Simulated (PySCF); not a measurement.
Molecule: `CC(C)(C)Br`, C₄H₉Br.

Cartesian coordinates in Å; atom numbers follow the order of the lines, from 1:
```xyz
14

C    -1.0206    1.0407   -0.0180
C     0.1440    0.1074    0.2631
C     1.1744    0.1388   -0.8520
C    -0.3244   -1.3069    0.5578
Br    1.0447    0.7799    1.9106
H    -1.5453    0.7019   -0.9273
H    -1.7389    1.0433    0.8140
H    -0.6757    2.0712   -0.1827
H     2.0358   -0.5028   -0.6185
H     0.7110   -0.2302   -1.7827
H     1.5390    1.1603   -1.0297
H    -0.8319   -1.7131   -0.3336
H    -1.0340   -1.3265    1.3969
H     0.5219   -1.9644    0.8020
```

Geometry PBE0-D3(BJ)/def2-SVP throughout; GIAO in PySCF 2.14, gas phase, one conformer, non-relativistic; equivalent atoms averaged; functional PBE0.

Question: How do the shifts δ (against TMS, HBr at the same level) depend on the basis set? (ppm; last column core-seconds on shared hosts with different chips, so compare them loosely)

Answer: 
```csv
basis set,functions,C2,C1/C3/C4,Br5,H6/H7/H8/H9/H10/H11/H12/H13/H14,core-s
STO-3G,47,53.9,27.8,290.4,1.06,3.2
pcSseg-0,79,64.5,39.3,698.3,1.80,11
6-31G,81,64.6,36.7,541.8,1.86,6.2
6-31G*,106,65.7,35.3,536.2,1.67,8.5
cc-pVDZ,128,71.3,36.6,582.9,1.61,11
def2-SVP,133,65.6,35.6,611.6,1.56,11
pcSseg-1,154,70.9,37.8,684.2,1.69,17
aug-cc-pVDZ,209,71.7,35.6,585.0,1.73,42
def2-TZVP,226,72.9,37.4,614.9,1.62,27
cc-pVTZ,289,71.9,37.1,613.8,1.62,66
```

Question: Which nucleus moves most, in ppm?

Answer: Br5 (bromine bonded to C): from 290.4 ppm with STO-3G to 698.3 ppm with pcSseg-0. The smallest spread is 0.80 ppm, at H6/H7/H8/H9/H10/H11/H12/H13/H14. Proton shifts span only some 12 ppm, so a few tenths of a ppm matter as much there as several ppm in carbon.

Question: Taking the largest basis, cc-pVTZ (289 functions), as the yardstick, rank the others by their worst heavy-atom deviation.

Answer: def2-TZVP 1.1 ppm (226 functions), def2-SVP 6.3 ppm (133 functions), aug-cc-pVDZ 28.8 ppm (209 functions), cc-pVDZ 30.8 ppm (128 functions), pcSseg-1 70.4 ppm (154 functions), 6-31G 72.0 ppm (81 functions), 6-31G* 77.6 ppm (106 functions), pcSseg-0 84.5 ppm (79 functions), STO-3G 323.4 ppm (47 functions).

Relativistic effects, spin–orbit coupling among them, are left out; they matter for Br and for the light atoms bonded to it.

A small basis that lands close on one nucleus may do so by chance; judge by the trend and by all nuclei.

Hardware used for the timed runs behind this: one thread of Arm Neoverse V1 (where recorded). Some machines were shared with other jobs.
